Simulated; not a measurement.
A set of 12 reactions (ligand exchange), with CCSD(T)/CBS values in kJ/mol:

```json
{"reaction": "`BC=O` + `[NH2][AlH2]` → `B[NH][AlH2]` + `C=O`", "ΔE": "-134.2"}
{"reaction": "`[SiH3]O[SiH](Cl)Cl` + H–F → `F[SiH](Cl)Cl` + `O[SiH3]`", "ΔE": "-10.7"}
{"reaction": "`[F][In]([SH])[SH]` + NH₃ → `[NH2][In]([SH])[SH]` + H–F", "ΔE": "47.7"}
{"reaction": "`[SH][Cd][Cl]` + NH₃ → `[NH2][Cd][SH]` + HCl", "ΔE": "133.5"}
{"reaction": "`O[SiH2]N[SiH2][AlH2]` + CH₃OH → `CO[SiH2]N[SiH2]O` + `[AlH3]`", "ΔE": "-113.8"}
{"reaction": "`N[SiH](N)[SiH3]` + `N[SiH3]` → `N[SiH](N)N[SiH3]` + SiH₄", "ΔE": "-93.7"}
{"reaction": "`O[SiH2]C[AsH2]` + `CN[SiH3]` → `CN([SiH3])[AsH2]` + `C[SiH2]O`", "ΔE": "5.5"}
{"reaction": "`O[SiH2][GeH2][OH]` + `C[SeH]` → `C[Se][GeH2][OH]` + `O[SiH3]`", "ΔE": "-66.6"}
{"reaction": "`[CH3][Al]([F])[BH]O` + H–F → `[CH3][Al]([F])[F]` + `BO`", "ΔE": "-228.0"}
{"reaction": "`B[CH](C)[ZnH]` + `CSC=N` → `BN=CSC` + `C[CH2][ZnH]`", "ΔE": "-55.4"}
{"reaction": "`[BH2][Zn][OH]` + CH₃SH → `C[S][Zn][OH]` + BH₃", "ΔE": "-88.7"}
{"reaction": "`OB(F)O[SiH3]` + HCl → `FB(Cl)O[SiH3]` + H₂O", "ΔE": "48.6"}
```

Gas-phase electronic energies from the program, PBE0-D4/def2-TZVP geometries. CCSD(T)/CBS is the MP2 limit (def2-TZVPP, def2-QZVPP) plus CCSD(T) − MP2 in def2-TZVPP, frozen cores. This one scheme is used for every species. DFT in def2-TZVPP. B3LYP here is the variant with VWN-RPA as its local correlation; programs differ in this. Elements past krypton have def2 core potentials. For As, Cd, Ge, In, Se outer-core shells are correlated without core-valence functions, which leaves a few kJ/mol of doubt a bond. Scalar relativity is left out up to krypton. Each species was taken in one conformer, which may not be the lowest.

(1) Give the mean, mean absolute and largest difference (level minus CCSD(T)/CBS, kJ/mol) for: r2SCAN-D4, PBE0-D4, ωB97X-V, ωB97M-V, B2PLYP, PBE, B3LYP, MP2/def2-TZVPP, SCS-MP2/def2-TZVPP, CCSD/def2-TZVPP, CCSD(T)/def2-TZVPP, SCS-MP2/def2-QZVPP, MP2/CBS(def2), CCSD/CBS(def2). (An estimate is asked.)

The largest T1 diagnostic in the set is 0.021, for `BC=O` (customary mark 0.02).

CCSD(T)/CBS is a level of theory with its own doubt, and the functionals carry their triple-zeta basis error, so these figures describe this set and don't rank the functionals.

## Answers

(1) Computed: 
```csv
level,mean,mean absolute,largest
r2SCAN-D4,1.5,5.7,14.0
PBE0-D4,4.8,6.6,16.1
ωB97X-V,1.2,3.7,11.6
ωB97M-V,-0.3,4.2,9.1
B2PLYP,-1.5,4.9,-12.9
PBE,7.3,14.1,28.2
B3LYP,1.2,8.1,-20.2
MP2/def2-TZVPP,-5.3,5.4,-11.0
SCS-MP2/def2-TZVPP,-4.8,5.2,-10.4
CCSD/def2-TZVPP,-0.6,2.9,6.3
CCSD(T)/def2-TZVPP,-0.6,2.5,-8.2
SCS-MP2/def2-QZVPP,-4.5,4.7,-11.2
MP2/CBS(def2),-4.6,5.0,-9.3
CCSD/CBS(def2),0.1,1.7,4.9
```

Wall-clock times of runs on species here (2 to 15 atoms): PBE0-D4/def2-TZVPP single point (43 runs), 0.15 to 6 s each on 2 to 4 threads, plus one NVIDIA H100 GPU for one of the runs; wB97X-V/def2-TZVPP single point (43 runs), 0.4 to 18 s each on 2 to 4 threads, plus one NVIDIA H100 GPU for one of the runs; MP2/def2-QZVPP single point (24 runs), 4.3 to 47 s each on 2 to 4 threads, plus one NVIDIA H100 GPU for one of the runs; PBE0-D4/def2-TZVP vibrational analysis (34 runs), 0.8 s to 4.2 min each on 2 to 4 threads. They ran on various AMD EPYC, Arm Neoverse and Intel Xeon processors (where recorded). Some hosts and some GPUs were shared, so the times are rough. The program was a development build.
